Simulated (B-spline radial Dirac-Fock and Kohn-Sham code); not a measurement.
**Compton profile of Ac³⁵⁺**

System: actinium as Ac³⁵⁺ in the configuration 1s2 2s2 2p6 3s2 3p6 3d10 4s2 4p6 4d10 4f8.

Method: the impulse approximation on relativistic Hartree-Fock (Dirac-Fock) wave functions, averaged over the configuration. Computed with a radial finite-basis atomic code. pz is in atomic units of momentum; subshell profiles are per electron, for a selection of subshells; open shells are spread over both j values by their weights.

```
 pz   J total   J 3p1/2   J 3p3/2   J 4p3/2   J 4f7/2
  0     2.407    0.0356    0.0393    0.0787    0.0451
0.5     2.402    0.0356    0.0393    0.0787    0.0451
0.6     2.400    0.0356    0.0393    0.0787    0.0451
0.8     2.395    0.0356    0.0393    0.0786    0.0451
  1     2.387    0.0356    0.0393    0.0785    0.0451
1.2     2.379    0.0356    0.0393    0.0784    0.0451
1.4     2.368    0.0356    0.0393    0.0781    0.0451
1.6     2.356    0.0356    0.0392    0.0778    0.0451
1.8     2.342    0.0356    0.0392    0.0773    0.0451
  2     2.326    0.0355    0.0392    0.0766    0.0451
2.5     2.279    0.0355    0.0391    0.0741    0.0451
  3     2.220    0.0354    0.0389    0.0702    0.0451
  4     2.068    0.0350    0.0383    0.0584    0.0448
  5     1.876    0.0342    0.0371    0.0436    0.0438
  7     1.443    0.0313    0.0329    0.0182    0.0383
 10    0.9164    0.0240    0.0231   0.00665    0.0241
 15    0.4840    0.0107   0.00837   0.00507   0.00717
 20    0.2845   0.00357   0.00264   0.00165   0.00183
 30    0.1154   0.00132   0.00168  0.000434  0.000134
 40   0.05517   0.00118   0.00120  0.000353  1.36e-05
 60   0.01802  0.000454  0.000305  9.46e-05    < 1e-6
100  0.004164  5.53e-05  2.09e-05  6.38e-06    < 1e-6
```

J(0) = 2.407. The 4d5/2 subshell gives the largest part, 15 %.

Mean momentum ⟨p⟩ by subshell (a.u.): 1s1/2 105, 2s1/2 37.2, 2p1/2 48.4, 2p3/2 39.8, 3s1/2 18.6, 3p1/2 22.2, 3p3/2 19.6, 3d3/2 23.5, 3d5/2 22.7, 4s1/2 10.3, 4p1/2 11.6, 4p3/2 10.7, 4d3/2 12.0, 4d5/2 11.7, 4f5/2 13.0, 4f7/2 12.8.
